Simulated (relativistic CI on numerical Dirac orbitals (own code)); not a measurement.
Radial Dirac CI calculation of Rh²¹⁺: levels, rates and radial parameters.

Command:

```sh
python run_levels.py task.json out
```

Input:

```
atom Rh  Z=45  charge=21  electrons=24
nucleus A=103  rms_radius_fm=4.4945
hamiltonian dirac-coulomb  breit=on  qed=on  c_scale=1
orbitals kli  potential=per-configuration
slater_scale 1
correlation none
mixing on
configurations
  [Ar] 3d6
  [Ne] 3s2 3p5 3d7
  [Ne] 3s2 3p4 3d8
  [Ne] 3s 3p6 3d7
  [Ne] 3p6 3d8
  [Ne] 3s 3p5 3d8
  [Ar] 3d5 4s
  [Ar] 3d5 4p
  [Ar] 3d5 4d
  [Ne] 3s2 3p4 3d7 4s
  [Ar] 3d5 4f
  [Ne] 3s2 3p5 3d6 4s
  [Ne] 3s2 3p4 3d7 4p
  [Ar] 3d4 4s2
  [Ne] 3s2 3p5 3d6 4p
  [Ar] 3d5 5s
  [Ar] 3d4 4p2
  [Ar] 3d5 5p
  [Ne] 3s 3p6 3d6 4s
  [Ne] 3p6 3d7 4s
  [Ar] 3d5 6s
  [Ne] 3p6 3d6 4s2
end
```

Hardware: one thread of Neoverse-V1, on a shared host. Rates were computed among at most 500 levels.

(1) How large is the problem, and how long does it take?

Results:

(1) 5890 determinants at the lowest M give 5890 levels; 177 SCF iterations in all; about 7.4 s of CPU and 0.28 GiB at the peak.
